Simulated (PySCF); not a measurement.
Molecule: SMILES O=Cc1ccco1, C5H4O2.

Molfile (atoms numbered from 1):
```
C5H4O2
     RDKit          3D

 11 11  0  0  0  0  0  0  0  0999 V2000
   -2.9772    1.0494    0.2900 O   0  0  0  0  0  0  0  0  0  0  0  0
   -2.3071    0.0644    0.0934 C   0  0  0  0  0  0  0  0  0  0  0  0
   -0.8524    0.0786    0.0223 C   0  0  0  0  0  0  0  0  0  0  0  0
    0.0690    1.0897    0.1430 C   0  0  0  0  0  0  0  0  0  0  0  0
    1.3420    0.4842   -0.0240 C   0  0  0  0  0  0  0  0  0  0  0  0
    1.0964   -0.8473   -0.2328 C   0  0  0  0  0  0  0  0  0  0  0  0
   -0.2172   -1.0982   -0.2061 O   0  0  0  0  0  0  0  0  0  0  0  0
   -2.7592   -0.9488   -0.0526 H   0  0  0  0  0  0  0  0  0  0  0  0
   -0.1668    2.1348    0.3296 H   0  0  0  0  0  0  0  0  0  0  0  0
    2.3174    0.9649    0.0054 H   0  0  0  0  0  0  0  0  0  0  0  0
    1.7471   -1.7007   -0.4090 H   0  0  0  0  0  0  0  0  0  0  0  0
  1  2  2  0
  2  3  1  0
  3  4  2  0
  4  5  1  0
  5  6  2  0
  6  7  1  0
  7  3  1  0
  2  8  1  0
  4  9  1  0
  5 10  1  0
  6 11  1  0
M  END
```

Geometry PBE0-D3(BJ)/def2-SVP throughout; GIAO in PySCF 2.14.0 with density-fitted response routines, gas phase, one conformer, non-relativistic; equivalent atoms averaged; functional PBE0.

For orientation, def2-TZVP gives these absolute shieldings σ: O1 -286.3, O7 27.2, C3 27.8, C2 5.5, C4 65.9, C5 69.0, H11 23.86, H9 23.97, H10 24.72 ppm.

A run gave: O1 -244.4, O7 61.5, C3 49.5, C2 26.6, C4 82.5, C5 86.0, H11 24.64, H9 24.81, H10 25.59 ppm (absolute shieldings σ).

**Question.** Which basis set was used in that run?
A. pcSseg-0
B. cc-pVDZ
C. 6-31G*
D. pcSseg-2
E. aug-cc-pVDZ

**Answer.** C. H11 tells them apart best: 6-31G* gives 24.64, cc-pVDZ gives 23.92, pcSseg-2 gives 23.61, pcSseg-0 gives 25.28, aug-cc-pVDZ gives 23.63 ppm.

Wall-clock times with 11 atoms in the input: PBE0/pcSseg-0 NMR shielding, 6.8 s; PBE0/cc-pVDZ NMR shielding, 8.1 s; PBE0/6-31G* NMR shielding, 15 s; PBE0/aug-cc-pVDZ NMR shielding, 17 s; PBE0/def2-TZVP NMR shielding, 22 s; PBE0/pcSseg-2 NMR shielding, 49 s. They ran on one thread (processor not recorded). The times give a sense of scale, and aren't a controlled comparison.
